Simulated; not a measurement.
Input file for the program: U-CCSD(T)/cc-pVTZ on BH6N (SMILES B.N), a point of a bond scan (R = 1.450 Å).

Input:
```yaml
crystal:
  periodic: [false, false, false]
  atoms:
    - {symbol: B, position_ang: [0.24110658, 0.71646625, 0.54143343]}
    - {symbol: H, position_ang: [1.22441593, 0.17655589, 1.45991207]}
    - {symbol: H, position_ang: [0.69017431, 1.54276761, -0.21704457]}
    - {symbol: H, position_ang: [-0.78508878, 1.06009332, 1.07861883]}
    - {symbol: N, position_ang: [-0.18885986, -0.56121119, -0.42410721]}
    - {symbol: H, position_ang: [-0.58238584, -1.31760815, 0.12826495]}
    - {symbol: H, position_ang: [0.61665346, -0.92530833, -0.92480236]}
    - {symbol: H, position_ang: [-0.88339810, -0.28033829, -1.11028583]}
basis:
  gaussian:
    orbitals: cc-pVTZ
correlation: {method: ccsd_t, electrons: outside_noble_gas}
scf: {omitted_lower_state_checks: [cluster_reference]}
magnetization: {spin_polarized: true, initial_magnetization: 0}
```

Program output:

```
WARN dft: RAYON_NUM_THREADS=1 ignored (pool sized by the plan → 1); use --threads N
Functional definition: HF
these checks for a lower state are left out or cut short: cluster_reference
integrals: 0.51 GiB planned
802 factors; integrals over basis functions are off by at most 9.7e-4 eV
mean field: 0.34 GiB planned
mean field evaluation 1: about -2246.8525 eV, gradient 1.8e1 eV
mean field evaluation 2: about -2246.8551 eV, gradient 1.8e1 eV
mean field evaluation 4: about -2248.6416 eV, gradient 1.9e0 eV
mean field evaluation 8: about -2248.6659 eV, gradient 8.3e-5 eV
mean field -2248.66593485 eV, -82.6369489053 hartree, gradient 2.4e-6 eV, S^2 0.000000; 0 other end points of the search recorded, 0 dependent functions left out
2 core orbitals not correlated
reference -2248.66593485 eV, -82.6369489053 hartree; 7, 7 occupied and 135, 135 virtual orbitals, 802 factors
second order -9.98706414 eV of doubles, -0.00000000 eV of singles
coupled cluster: 1.32 GiB planned
cycle   1  -10.53321849 eV  change   -5.5e-1 eV  update   6.1e-2
cycle   2  -10.81691865 eV  change   -2.8e-1 eV  update   1.9e-2
cycle   3  -10.84718954 eV  change   -3.0e-2 eV  update   6.1e-3
cycle   4  -10.84625716 eV  change    9.3e-4 eV  update   1.6e-3
cycle   5  -10.84609564 eV  change    1.6e-4 eV  update   4.1e-4
cycle   6  -10.84598635 eV  change    1.1e-4 eV  update   1.3e-4
cycle   7  -10.84596267 eV  change    2.4e-5 eV  update   3.8e-5
cycle   8  -10.84596461 eV  change   -1.9e-6 eV  update   1.3e-5
perturbative correction -0.34545094 eV, -0.0126950877 hartree
Total energy: -2259.85735040 eV, -83.0482258409 hartree
Checks for a lower state left out: cluster_reference
```

The run converged.

Cost: roughly 22 core-seconds.
